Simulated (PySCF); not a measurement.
C₄H₉Te, charge +1, singlet, geometry from GFN2-xTB (a state made from the parent by changing its charge) (core potentials on Te); PBE0/def2-SV(P) in PySCF.

PySCF was given this input:
```python
from pyscf import gto, scf, dft

mol = gto.M(
    atom='''
C    -1.214969    1.155709   -1.636447
C    -0.715999   -0.140974   -1.066523
C     0.658266   -0.578572   -1.507682
C    -1.754504   -1.220492   -0.960147
Te    0.482077    0.131306    0.845938
H    -2.081760    1.520240   -1.088599
H    -1.534241    0.987748   -2.666128
H    -0.447075    1.928696   -1.641150
H     1.465701   -0.521795   -0.664042
H     0.695869   -1.634000   -1.779495
H     1.084615    0.078100   -2.266783
H    -2.626025   -0.876788   -0.406371
H    -1.366999   -2.122793   -0.488040
H    -2.094870   -1.481353   -1.963388
''',
    basis='def2-sv(p)',
    ecp={'Te': 'def2-sv(p)'},
    charge=1,
    spin=0,
    verbose=4,
)

mf = dft.RKS(mol)
mf.xc = 'pbe0'
mf.kernel()
```

What the program printed (banner, timings and long lists left out):

```
PySCF version 2.14.0

[INPUT] verbose = 4
[INPUT] num. atoms = 14
[INPUT] num. electrons = 56
[INPUT] charge = 1
[INPUT] spin (= nelec alpha-beta = 2S) = 0
[INPUT] symmetry False subgroup None
[INPUT] Mole.unit = angstrom
[INPUT] Symbol           X                Y                Z      unit          X                Y                Z       unit  Magmom
[...]
nuclear repulsion = 273.862055859783
number of shells = 52
number of NR pGTOs = 193
number of NR cGTOs = 100
basis = def2-sv(p)
ecp = {'Te': 'def2-sv(p)'}

******** <class 'pyscf.dft.rks.RKS'> ********
method = RKS
initial guess = minao
damping factor = 0
level_shift factor = 0
DIIS = <class 'pyscf.scf.diis.CDIIS'>
diis_start_cycle = 1
diis_space = 8
diis_damp = 0
SCF conv_tol = 1e-09
SCF conv_tol_grad = None
SCF max_cycles = 50
direct_scf = True
direct_scf_tol = 1e-13
XC library pyscf.dft.libxc version 7.1.2
    S. Lehtola, C. Steigemann, M. J. T. Oliveira, and M. A. L. Marques,  SoftwareX 7, 1–5 (2018)
XC functionals = pbe0
    C. Adamo and V. Barone,  J. Chem. Phys. 110, 6158 (1999)
    M. Ernzerhof and G. E. Scuseria,  J. Chem. Phys. 110, 5029 (1999)
radial grids:
    Treutler-Ahlrichs [JCP 102, 346 (1995); DOI:10.1063/1.469408] (M4) radial grids

becke partition: Becke, JCP 88, 2547 (1988); DOI:10.1063/1.454033
pruning grids: <function nwchem_prune>
grids dens level: 3
symmetrized grids: False
atomic radii adjust function: <function treutler_atomic_radii_adjust>
small_rho_cutoff = 0
Set gradient conv threshold to 3.16228e-05
Initial guess from minao.
tot grids = 166704
init E= -398.077668348732
[...]
cycle= 1 E= -421.949221810809  delta_E= -23.9  |g|= 3.06  |ddm|=  9.1
[...]
cycle= 2 E= -414.789846096358  delta_E= 7.16  |g|= 4.64  |ddm|= 18.9
[...]
cycle= 3 E= -425.092937825615  delta_E= -10.3  |g|= 0.589  |ddm|= 17.6
[...]
cycle= 4 E= -425.164011118252  delta_E= -0.0711  |g|= 0.377  |ddm|= 1.41
[...]
cycle= 5 E= -425.1982004896  delta_E= -0.0342  |g|= 0.138  |ddm|= 0.518
[...]
cycle= 6 E= -425.20287975932  delta_E= -0.00468  |g|= 0.0393  |ddm|= 0.216
[...]
cycle= 7 E= -425.203366554853  delta_E= -0.000487  |g|= 0.013  |ddm|= 0.0614
[...]
cycle= 8 E= -425.203409493046  delta_E= -4.29e-05  |g|= 0.00465  |ddm|= 0.0211
[...]
cycle= 9 E= -425.20341547587  delta_E= -5.98e-06  |g|= 0.00121  |ddm|= 0.00595
[...]
cycle= 10 E= -425.203415839123  delta_E= -3.63e-07  |g|= 0.000217  |ddm|= 0.00142
[...]
cycle= 11 E= -425.203415855382  delta_E= -1.63e-08  |g|= 3.27e-05  |ddm|= 0.000424
[...]
cycle= 12 E= -425.203415855896  delta_E= -5.13e-10  |g|= 1.09e-05  |ddm|= 8.5e-05
[...]
Extra cycle  E= -425.203415855875  delta_E= 2.07e-11  |g|= 1.58e-05  |ddm|= 4.43e-05
converged SCF energy = -425.203415855875
```
